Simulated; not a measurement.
Species: neutral actinium. Configuration: [Rn] 6d2 7s1 (not the ground configuration).

Calculated with a radial shooting solver on a logarithmic mesh with Libxc functionals: Dirac Kohn-Sham, PBE, spin-unpolarised, spherical densities, finite nucleus; open shells fill j = l - 1/2 first; Fermi nuclear charge, rms radius 5.6697 fm.

Energy parts (Ry):
total: -51546.8280
kinetic: 62003.4767
electron-nucleus: -132030.2148
Hartree: 19380.7189
exchange-correlation: -900.8089

Orbitals (lengths in bohr, moments of r in powers of bohr; <r^-3> diverges for s and p1/2; r(max) is where P^2 peaks):
orbital  occ.  eigenvalue (Ry)    r(max)  <r^-3>   <1/r>       <r^4>
1s1/2       2        -7846.410  0.008617       -   115.6   2.337e-07
2s1/2       2        -1447.028   0.05105       -   29.03  0.00003224
2p1/2       2        -1394.930   0.03672       -   29.00  0.00001859
2p3/2       4        -1156.098   0.04527   31330   21.93  0.00003335
3s1/2       2        -360.7094    0.1439       -   10.60    0.001150
3p1/2       2        -336.7941    0.1334       -   10.51   0.0009800
3p3/2       4        -282.2622    0.1504    7660   8.649    0.001502
3d3/2       4        -243.5025    0.1160    1358   8.552   0.0009602
3d5/2       6        -232.2501    0.1206    1065   8.163    0.001087
4s1/2       2        -89.53573    0.3210       -   4.534     0.02383
4p1/2       2        -78.82536    0.3172       -   4.426     0.02448
4p3/2       4        -64.85741    0.3507    1980   3.785     0.03630
4d3/2       4        -47.55098    0.3393   326.3   3.600     0.03908
4d5/2       6        -44.96091    0.3491   249.2   3.464     0.04368
4f5/2       6        -22.28500    0.3000   59.82   3.180     0.05058
4f7/2       8        -21.63268    0.3043   56.21   3.129     0.05346
5s1/2       2        -19.11870    0.6754       -   1.980      0.4606
5p1/2       2        -15.08177    0.6979       -   1.868      0.5671
5p3/2       4        -11.95013    0.7700   441.7   1.633      0.8519
5d3/2       4         -6.04619    0.8439   58.18   1.403       1.579
5d5/2       6         -5.59256    0.8684   43.83   1.353       1.790
6s1/2       2         -2.88200     1.467       -  0.8226       12.04
6p1/2       2         -1.76868     1.616       -  0.7202       20.73
6p3/2       4         -1.28266     1.814   65.90  0.6239       35.05
6d3/2       2         -0.14101     2.641   3.336  0.3604       519.7
6d5/2       0         -0.11630     2.787   2.300  0.3371       700.3
7s1/2       1         -0.26033     3.828       -  0.2806       802.4

The highest occupied level is 6d3/2 at -1.919 eV. The electron density at the nucleus is 4.846e+06 e/bohr^3. Summed over all electrons, <r^2> = 108.7 bohr^2, which gives a Langevin (diamagnetic) susceptibility term of -86.1 x 10^-6 cm^3/mol.

Run on one thread of a shared host, so times are rough (AMD EPYC 7R43 64-Core Processor): 0.18 s of CPU time, 0.18 s wall, 15 iterations on 2440 mesh points.
